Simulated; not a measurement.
Gas-phase electronic energies from the program, PBE0-D4/def2-TZVP geometries. CBS: MP2 limit from def2 TZ/QZ plus the TZ coupled-cluster correction, frozen cores. DFT in def2-TZVPP. B3LYP here is the variant with VWN-RPA as its local correlation; programs differ in this. For Ge outer-core shells are correlated without core-valence functions, which leaves a few kJ/mol of doubt a bond. Scalar relativity is left out up to krypton. Each species was taken in one conformer, which may not be the lowest.

`[SiH3][N]([SiH3])[GeH3]` + `O[CH2][AlH][Cl]` → `[SiH3]O[CH2][AlH][Cl]` + `[SiH3][NH][GeH3]`  (ligand exchange at the Si–N bond)

`[SiH3][N]([SiH3])[GeH3]`:

```xyz
13

Si    0.981    0.116    1.464
N    -0.012    0.067    0.050
Si   -0.552    1.468   -0.804
Ge   -0.437   -1.596   -0.661
H     2.385   -0.292    1.180
H     0.984    1.503    1.997
H     0.451   -0.816    2.497
H     0.364    1.850   -1.915
H    -1.884    1.179   -1.403
H    -0.659    2.617    0.132
H     0.568   -2.606   -0.085
H    -0.318   -1.515   -2.191
H    -1.872   -1.976   -0.262
```

`O[CH2][AlH][Cl]`:

Cartesian coordinates in Å:
```
O 0.336 1.505 -0.697
C 0.735 0.442 0.156
Al -0.496 -1.083 0.238
Cl -2.326 -0.712 -0.741
H -0.598 1.414 -0.904
H 0.909 0.820 1.178
H 1.719 0.086 -0.179
H -0.278 -2.473 0.949
```

`[SiH3]O[CH2][AlH][Cl]`:

Cartesian coordinates in Å:
```
Si 0.120 -1.517 -0.475
O -0.172 -0.222 -1.415
C -0.619 0.946 -0.677
Al 0.507 1.082 0.967
Cl -0.459 1.215 2.840
H -1.088 -2.228 0.009
H 0.759 -0.934 0.795
H 1.085 -2.434 -1.116
H -0.485 1.804 -1.341
H -1.694 0.865 -0.478
H 2.046 1.424 0.892
```

`[SiH3][NH][GeH3]`:

```xyz
10

Si   -1.430   -0.560   -0.385
N     0.270   -0.345   -0.510
Ge    1.354    0.659    0.585
H    -1.801   -0.341    1.037
H    -1.810   -1.937   -0.805
H    -2.230    0.386   -1.218
H     0.707   -0.633   -1.373
H     0.662    0.719    1.953
H     1.554    2.087    0.036
H     2.723   -0.035    0.680
```

| level | ΔE (kcal/mol) | difference from CCSD(T)/CBS |
| --- | --- | --- |
| r2SCAN-D4 | -9.9 | -1.3 |
| ωB97M-V | -9.1 | -0.5 |
| PBE | -9.2 | -0.6 |
| r2SCAN | -10.1 | -1.5 |
| PBE0 | -9.1 | -0.5 |
| B3LYP | -9.7 | -1.1 |
| HF/def2-TZVPP | -9.7 | -1.1 |
| MP2/def2-TZVPP | -8.7 | -0.1 |
| SCS-MP2/def2-TZVPP | -9.1 | -0.5 |
| CCSD/def2-TZVPP | -8.9 | -0.3 |
| CCSD(T)/def2-TZVPP | -8.9 | -0.3 |
| HF/def2-QZVPP | -9.8 | -1.2 |
| MP2/def2-QZVPP | -8.5 | 0.1 |
| HF/CBS(def2) | -9.8 | -1.2 |
| MP2/CBS(def2) | -8.4 | 0.2 |
| CCSD/CBS(def2) | -8.6 | 0.0 |
| CCSD(T)/CBS | -8.6 | 0 |

Largest T1 diagnostic among the species: 0.012.

The D4 term adds +1.0 kcal/mol with B3LYP and +0.5 kcal/mol with PBE0; it sums over pairs of atoms, weighted by their polarisabilities, and B3LYP, whose exchange is more repulsive, gets the larger term. In def2-TZVPP, CCSD(T) changes the Hartree–Fock value by +0.9 kcal/mol (the triples alone add +0.1 kcal/mol) and MP2 changes it by +1.0 kcal/mol.

CCSD(T)/CBS has its own doubt, a few kJ/mol and more with outer-core shells, so smaller differences from it don't rank the levels.

Wall-clock times of runs on species here (8 to 13 atoms): PBE0-D4/def2-TZVPP single point (4 runs), 2.7 to 5 s each; r2SCAN-D4/def2-TZVPP single point (4 runs), 3.9 to 7 s each; wB97M-V/def2-TZVPP single point (4 runs), 9.5 to 17 s each; MP2/def2-QZVPP single point (4 runs), 15 to 39 s each; CCSD(T)/def2-TZVPP single point (4 runs), 38 s to 5.2 min each; PBE0-D4/def2-TZVP vibrational analysis (3 runs), 94 s to 4 min each. They ran on 2 to 4 threads of various Arm Neoverse and Intel Xeon processors (where recorded). Some hosts were shared, and the program was a development build.
